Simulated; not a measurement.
The numbers below are computed, except where a source is named.
Fractional charge and spin in the 6s shell of radium: the spin-up occupation runs from 0 to 1 and the spin-down occupation from 0 to 1; the fullest corner is Ra3+, [Xe] 4f14 5d10 6p(up 2.5, down 2.5) 6s(up 1, down 1). Level of theory: scalar-relativistic Kohn-Sham, PBE, spin-polarised, spherical densities, point nucleus (a radial shooting solver on a logarithmic mesh with Libxc functionals). Energy (eV) above the fullest corner. The planes named below are the two flat planes that join the four corners, with an edge along up + down = one added electron.

down \ up,0,0.25,0.5,0.75,1
0,142.260,121.609,101.759,82.704,64.439
0.25,121.609,101.817,82.819,64.608,47.180
0.5,101.759,82.819,64.665,47.291,30.691
0.75,82.704,64.608,47.291,30.746,14.967
1,64.439,47.180,30.691,14.967,0.000

Corners above the fullest one (they belong to Ra4+ and the next ion): (up 1, down 0) 64.439 eV, (up 0, down 1) 64.439 eV, (up 0, down 0) 142.26 eV. With half an added electron in each spin the energy lies 0.226 eV from the planes, and with half an added electron in spin up alone -1.590 eV. The planes are only a guide here: the flat-plane condition holds for ground states with one frontier orbital, while this shell lies below other occupied shells, so the corners above the fullest one are inner-hole states and not the ground states of those ions.

Time and hardware: 15 timed runs behind this needed 0.41 to 0.43 s of wall time each (median 0.42 s), on one thread of Arm Neoverse N1. The hosts were shared with other jobs.
